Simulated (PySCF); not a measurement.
PySCF job for Al(H)3(PH3) (AlH6P), SMILES P.[AlH3] (of its parts, which are bonded in the computed structure), neutral, multiplicity 1, HF/def2-TZVPD. Geometry: PBE-D3(BJ)/def2-TZVP.

```python
import numpy as np
from pyscf import gto, scf, dft, lo
from pyscf.data import radii
from pyscf.prop.polarizability import rks as pol

mol = gto.M(
    atom='''
    Al    0.00000000   -0.00000000    1.37694015
    H     1.38238147   -0.79811831    1.55925448
    H    -0.00000001    1.59623662    1.55925448
    H    -1.38238147   -0.79811831    1.55925447
    P    -0.00000000    0.00000000   -1.13793402
    H     1.07136218    0.61855124   -1.83632504
    H    -1.07136218    0.61855124   -1.83632504
    H     0.00000001   -1.23710249   -1.83632504
    ''',
    basis='def2-TZVPD',
    charge=0,
    spin=0,
    symmetry=True,
    max_memory=1600,
    verbose=4,
)
mf = scf.RHF(mol).density_fit(auxbasis='def2-universal-jkfit')
mf.conv_tol = 1e-10
mf.max_cycle = 100
mf.kernel()
mf.analyze()

# [left out here: the lines that compute and print the populations, bond orders and multipoles]
```

Log of the run:

```
PySCF version 2.14.0

[INPUT] verbose = 4
[INPUT] num. atoms = 8
[INPUT] num. electrons = 34
[INPUT] charge = 0
[INPUT] spin (= nelec alpha-beta = 2S) = 0
[INPUT] symmetry True subgroup None
[INPUT] Mole.unit = angstrom
[INPUT] Symbol           X                Y                Z      unit          X                Y                Z       unit  Magmom
[INPUT]  1 Al     0.000000000000   0.000000000000   1.376940150000 AA    0.000000000000   0.000000000000   2.602039773418 Bohr   0.0
[INPUT]  2 H      1.382381470000  -0.798118310000   1.559254480000 AA    2.612322377974  -1.508225020901   2.946563925701 Bohr   0.0
[INPUT]  3 H     -0.000000010000   1.596236620000   1.559254480000 AA   -0.000000018897   3.016450041801   2.946563925701 Bohr   0.0
[INPUT]  4 H     -1.382381470000  -0.798118310000   1.559254470000 AA   -2.612322377974  -1.508225020901   2.946563906804 Bohr   0.0
[INPUT]  5 P      0.000000000000   0.000000000000  -1.137934020000 AA    0.000000000000   0.000000000000  -2.150383645625 Bohr   0.0
[INPUT]  6 H      1.071362180000   0.618551240000  -1.836325040000 AA    2.024581100417   1.168892437610  -3.470151401281 Bohr   0.0
[INPUT]  7 H     -1.071362180000   0.618551240000  -1.836325040000 AA   -2.024581100417   1.168892437610  -3.470151401281 Bohr   0.0
[INPUT]  8 H      0.000000010000  -1.237102490000  -1.836325040000 AA    0.000000018897  -2.337784894117  -3.470151401281 Bohr   0.0

nuclear repulsion = 86.7653824663627
point group symmetry = C3v, use subgroup Cs
symmetry origin: [ 4.59916449e-18 -5.55801810e-10 -2.22320713e-09]
symmetry axis x: [ 1.02845839e-09  1.00000000e+00 -4.75845393e-10]
symmetry axis y: [-3.63633084e-10  4.75845393e-10  1.00000000e+00]
symmetry axis z: [ 1.00000000e+00 -1.02845839e-09  3.63633084e-10]
num. orbitals of irrep A' = 90
num. orbitals of irrep A" = 50
number of shells = 60
number of NR pGTOs = 204
number of NR cGTOs = 140
basis = def2-TZVPD
ecp = {}


******** <class 'pyscf.df.df_jk.DFSymAdaptedRHF'> ********
method = DFSymAdaptedRHF
initial guess = minao
damping factor = 0
level_shift factor = 0
DIIS = <class 'pyscf.scf.diis.CDIIS'>
diis_start_cycle = 1
diis_space = 8
diis_damp = 0
SCF conv_tol = 1e-10
SCF conv_tol_grad = None
SCF max_cycles = 100
direct_scf = False
Freeze 0 electrons in irreps []
    34 free electrons in irreps A' A"
Set gradient conv threshold to 1e-05
Initial guess from minao.
******** <class 'pyscf.df.df.DF'> ********
auxbasis = def2-universal-jkfit
init E= -585.653403229796
HOMO (A') = -0.324240973599169  LUMO (A') = 0.0395303197565747  gap/eV = 9.89872
cycle= 1 E= -586.099611302155  delta_E= -0.446  |g|= 0.273  |ddm|= 1.79
HOMO (A") = -0.391364301736001  LUMO (A') = 0.0426432530780367  gap/eV = 11.80995
cycle= 2 E= -586.137806113606  delta_E= -0.0382  |g|= 0.0818  |ddm|= 0.367
HOMO (A") = -0.401360660448324  LUMO (A') = 0.054267040567828  gap/eV = 12.39826
cycle= 3 E= -586.141321322258  delta_E= -0.00352  |g|= 0.0286  |ddm|= 0.171
HOMO (A") = -0.401771570723582  LUMO (A') = 0.0547104901242913  gap/eV = 12.42151
cycle= 4 E= -586.141773913287  delta_E= -0.000453  |g|= 0.00583  |ddm|= 0.0504
HOMO (A") = -0.401071212701478  LUMO (A') = 0.0543978998400781  gap/eV = 12.39395
cycle= 5 E= -586.141799588846  delta_E= -2.57e-05  |g|= 0.00141  |ddm|= 0.0124
HOMO (A") = -0.401146811339155  LUMO (A') = 0.0543537877252586  gap/eV = 12.39480
cycle= 6 E= -586.141801439935  delta_E= -1.85e-06  |g|= 0.000281  |ddm|= 0.00327
HOMO (A") = -0.401133412301027  LUMO (A') = 0.054349668143288  gap/eV = 12.39433
cycle= 7 E= -586.141801515946  delta_E= -7.6e-08  |g|= 4.44e-05  |ddm|= 0.000718
HOMO (A") = -0.401137632159797  LUMO (A') = 0.0543469185420396  gap/eV = 12.39437
cycle= 8 E= -586.141801517486  delta_E= -1.54e-09  |g|= 1.15e-05  |ddm|= 0.000107
HOMO (A") = -0.401135952415256  LUMO (A') = 0.0543466181548553  gap/eV = 12.39431
cycle= 9 E= -586.141801517604  delta_E= -1.18e-10  |g|= 2.41e-06  |ddm|= 2.96e-05
HOMO (A") = -0.401135960993612  LUMO (A') = 0.0543465213946802  gap/eV = 12.39431
cycle= 10 E= -586.14180151761  delta_E= -6.14e-12  |g|= 3.35e-07  |ddm|= 6.88e-06
HOMO (A") = -0.401135911446444  LUMO (A') = 0.0543465105091702  gap/eV = 12.39431
Extra cycle  E= -586.141801517611  delta_E= -1.36e-12  |g|= 1.12e-07  |ddm|= 1.28e-06
converged SCF energy = -586.141801517611
**** SCF Summaries ****
Total Energy =                        -586.141801517611498
Nuclear Repulsion Energy =              86.765382466362666
One-electron Energy =                 -984.817453515918260
Two-electron Energy =                  311.910269531944152
Two-electron Coulomb Energy =          354.824078141351947
DFT Exchange-Correlation Energy =      -42.913808609407795
HOMO-LUMO gap [eV] =                    12.394308009158731
Wave-function symmetry = A'
occupancy for each irrep:     A'   A"
                              13    4
**** MO energy ****
MO #1 (A' #1), energy= -79.9996291777943 occ= 2
MO #2 (A' #2), energy= -58.4322735290754 occ= 2
[...]
MO #115 (A' #74), energy= 2.39015608065364 occ= 0
MO #116 (A" #42), energy= 2.39015608153629 occ= 0
MO #117 (A' #75), energy= 2.45418170691588 occ= 0
MO #118 (A" #43), energy= 2.47693463333399 occ= 0
MO #119 (A' #76), energy= 2.476934635184 occ= 0
MO #120 (A" #44), energy= 2.48230700417982 occ= 0
MO #121 (A' #77), energy= 2.70759977587307 occ= 0
MO #122 (A" #45), energy= 2.70759977562032 occ= 0
MO #123 (A' #78), energy= 2.77323075444316 occ= 0
MO #124 (A' #79), energy= 2.84013505634449 occ= 0
MO #125 (A' #80), energy= 3.04778609309041 occ= 0
MO #126 (A" #46), energy= 3.0477860938866 occ= 0
MO #127 (A' #81), energy= 3.15720414379139 occ= 0
MO #128 (A' #82), energy= 3.19415361797853 occ= 0
MO #129 (A" #47), energy= 3.19415361981656 occ= 0
MO #130 (A' #83), energy= 3.24806046356319 occ= 0
MO #131 (A" #48), energy= 3.29931928065517 occ= 0
MO #132 (A' #84), energy= 3.29931928241865 occ= 0
MO #133 (A' #85), energy= 8.0247783154509 occ= 0
MO #134 (A' #86), energy= 8.02835995568614 occ= 0
MO #135 (A" #49), energy= 8.02835995682466 occ= 0
MO #136 (A' #87), energy= 8.29437964775146 occ= 0
MO #137 (A" #50), energy= 10.1676032384175 occ= 0
MO #138 (A' #88), energy= 10.1676032385125 occ= 0
MO #139 (A' #89), energy= 10.2530564806933 occ= 0
MO #140 (A' #90), energy= 15.1640666342611 occ= 0
 ** Mulliken pop on meta-lowdin orthogonal AOs  **
 ** Mulliken pop  **
pop of  0 Al 1s           1.99999
pop of  0 Al 2s           1.99972
pop of  0 Al 3s           0.91535
pop of  0 Al 4s           0.00208
pop of  0 Al 5s           0.00019
pop of  0 Al 6s           0.00019
pop of  0 Al 2px          1.99999
pop of  0 Al 2py          1.99999
pop of  0 Al 2pz          1.99998
pop of  0 Al 3px          0.71873
pop of  0 Al 3py          0.71873
pop of  0 Al 3pz          0.29289
pop of  0 Al 4px          0.00513
pop of  0 Al 4py          0.00513
pop of  0 Al 4pz          0.00354
pop of  0 Al 5px          0.00060
pop of  0 Al 5py          0.00060
pop of  0 Al 5pz          0.00069
pop of  0 Al 6px          0.00012
pop of  0 Al 6py          0.00012
pop of  0 Al 6pz          0.00003
pop of  0 Al 3dxy         0.01098
pop of  0 Al 3dyz         0.00045
pop of  0 Al 3dz^2        0.00811
pop of  0 Al 3dxz         0.00045
pop of  0 Al 3dx2-y2      0.01098
pop of  0 Al 4dxy         0.00037
pop of  0 Al 4dyz         0.00028
pop of  0 Al 4dz^2        0.00059
pop of  0 Al 4dxz         0.00028
pop of  0 Al 4dx2-y2      0.00037
pop of  0 Al 5dxy         0.00050
pop of  0 Al 5dyz         0.00070
pop of  0 Al 5dz^2        0.00123
pop of  0 Al 5dxz         0.00070
pop of  0 Al 5dx2-y2      0.00050
pop of  0 Al 4f-3         0.00076
pop of  0 Al 4f-2         0.00006
pop of  0 Al 4f-1         0.00042
pop of  0 Al 4f+0         0.00090
pop of  0 Al 4f+1         0.00042
pop of  0 Al 4f+2         0.00006
pop of  0 Al 4f+3         0.00000
pop of  1 H 1s            1.19850
pop of  1 H 2s            0.00041
pop of  1 H 3s            0.00195
pop of  1 H 2px           0.00204
pop of  1 H 2py           0.00139
pop of  1 H 2pz           0.00031
pop of  1 H 3px           0.00081
pop of  1 H 3py           0.00109
pop of  1 H 3pz           0.00053
pop of  2 H 1s            1.19850
pop of  2 H 2s            0.00041
pop of  2 H 3s            0.00195
pop of  2 H 2px           0.00107
pop of  2 H 2py           0.00236
pop of  2 H 2pz           0.00031
pop of  2 H 3px           0.00123
pop of  2 H 3py           0.00067
pop of  2 H 3pz           0.00053
pop of  3 H 1s            1.19850
pop of  3 H 2s            0.00041
pop of  3 H 3s            0.00195
pop of  3 H 2px           0.00204
pop of  3 H 2py           0.00139
pop of  3 H 2pz           0.00031
pop of  3 H 3px           0.00081
pop of  3 H 3py           0.00109
pop of  3 H 3pz           0.00053
pop of  4 P 1s            1.99997
pop of  4 P 2s            1.99678
pop of  4 P 3s            1.41495
pop of  4 P 4s            0.00294
pop of  4 P 5s            0.00107
pop of  4 P 6s            0.00034
pop of  4 P 2px           1.99998
pop of  4 P 2py           1.99998
pop of  4 P 2pz           1.99999
pop of  4 P 3px           0.91011
pop of  4 P 3py           0.91011
pop of  4 P 3pz           1.36279
pop of  4 P 4px           0.00728
pop of  4 P 4py           0.00728
pop of  4 P 4pz           0.00259
pop of  4 P 5px           0.00052
pop of  4 P 5py           0.00052
pop of  4 P 5pz           0.00052
pop of  4 P 6px           0.00021
pop of  4 P 6py           0.00021
pop of  4 P 6pz           0.00051
pop of  4 P 3dxy          0.00774
pop of  4 P 3dyz          0.00901
pop of  4 P 3dz^2         0.00495
pop of  4 P 3dxz          0.00901
pop of  4 P 3dx2-y2       0.00774
pop of  4 P 4dxy          0.00146
pop of  4 P 4dyz          0.00269
pop of  4 P 4dz^2         0.00018
pop of  4 P 4dxz          0.00269
pop of  4 P 4dx2-y2       0.00146
pop of  4 P 5dxy          0.00012
pop of  4 P 5dyz          0.00007
pop of  4 P 5dz^2         0.00019
pop of  4 P 5dxz          0.00007
pop of  4 P 5dx2-y2       0.00012
pop of  4 P 4f-3          0.00119
pop of  4 P 4f-2          0.00012
pop of  4 P 4f-1          0.00004
pop of  4 P 4f+0          0.00139
pop of  4 P 4f+1          0.00004
pop of  4 P 4f+2          0.00012
pop of  4 P 4f+3          0.00000
pop of  5 H 1s            0.98710
pop of  5 H 2s            0.00591
pop of  5 H 3s            0.00074
pop of  5 H 2px           0.00347
pop of  5 H 2py           0.00131
pop of  5 H 2pz           0.00128
pop of  5 H 3px           0.00063
pop of  5 H 3py           0.00083
pop of  5 H 3pz           0.00105
pop of  6 H 1s            0.98710
pop of  6 H 2s            0.00591
pop of  6 H 3s            0.00074
pop of  6 H 2px           0.00347
pop of  6 H 2py           0.00131
pop of  6 H 2pz           0.00128
pop of  6 H 3px           0.00063
pop of  6 H 3py           0.00083
pop of  6 H 3pz           0.00105
pop of  7 H 1s            0.98710
pop of  7 H 2s            0.00591
pop of  7 H 3s            0.00074
pop of  7 H 2px           0.00023
pop of  7 H 2py           0.00455
pop of  7 H 2pz           0.00128
pop of  7 H 3px           0.00093
pop of  7 H 3py           0.00053
pop of  7 H 3pz           0.00105
 [note: PySCF takes these on meta-Lowdin orbitals]
 ** Mulliken atomic charges  **
charge of    0Al =      0.29709
charge of    1H =     -0.20703
charge of    2H =     -0.20703
charge of    3H =     -0.20703
charge of    4P =      0.33095
charge of    5H =     -0.00231
charge of    6H =     -0.00231
charge of    7H =     -0.00231
Dipole moment(X, Y, Z, Debye):  0.00000,  0.00000, -4.28200
Mulliken charges [ 0.4254 -0.2161 -0.2161 -0.2161 -0.2873  0.1701  0.1701  0.1701] spin [0. 0. 0. 0. 0. 0. 0. 0.]
lowdin charges [ 0.1502 -0.1799 -0.1799 -0.1799  0.6932 -0.1013 -0.1013 -0.1013] spin [0. 0. 0. 0. 0. 0. 0. 0.]
meta_lowdin charges [ 0.2971 -0.207  -0.207  -0.207   0.331  -0.0023 -0.0023 -0.0023] spin [0. 0. 0. 0. 0. 0. 0. 0.]
IAO charges [ 0.4792 -0.2673 -0.2673 -0.2673  0.4114 -0.0295 -0.0295 -0.0295] spin [0. 0. 0. 0. 0. 0. 0. 0.]
bond order Al1-H2: Mayer 0.925, Wiberg (Lowdin) 0.915
bond order Al1-H3: Mayer 0.925, Wiberg (Lowdin) 0.915
bond order Al1-H4: Mayer 0.925, Wiberg (Lowdin) 0.915
bond order Al1-P5: Mayer 0.507, Wiberg (Lowdin) 0.854
bond order H2-P5: Mayer 0.016, Wiberg (Lowdin) 0.138
bond order H3-P5: Mayer 0.016, Wiberg (Lowdin) 0.138
bond order H4-P5: Mayer 0.016, Wiberg (Lowdin) 0.138
bond order P5-H6: Mayer 0.897, Wiberg (Lowdin) 1.066
bond order P5-H7: Mayer 0.897, Wiberg (Lowdin) 1.066
bond order H6-H7: Mayer -0.015, Wiberg (Lowdin) 0.133
bond order P5-H8: Mayer 0.897, Wiberg (Lowdin) 1.066
bond order H6-H8: Mayer -0.015, Wiberg (Lowdin) 0.133
bond order H7-H8: Mayer -0.015, Wiberg (Lowdin) 0.133
dipole / D [ 0.     0.    -4.282] traceless quadrupole (Buckingham) / D A [[-2.1101  0.     -0.    ]
 [ 0.     -2.1101 -0.    ]
 [-0.     -0.      4.2201]]
ESP charges [ 0.7205 -0.3207 -0.3204 -0.3207  0.0647  0.0596  0.0596  0.0573]
Isotropic polarizability 60.0118206653
Polarizability anisotropy 12.6973132871
```

The calculation finished and met its thresholds.

Cost: very roughly 6 core-seconds.
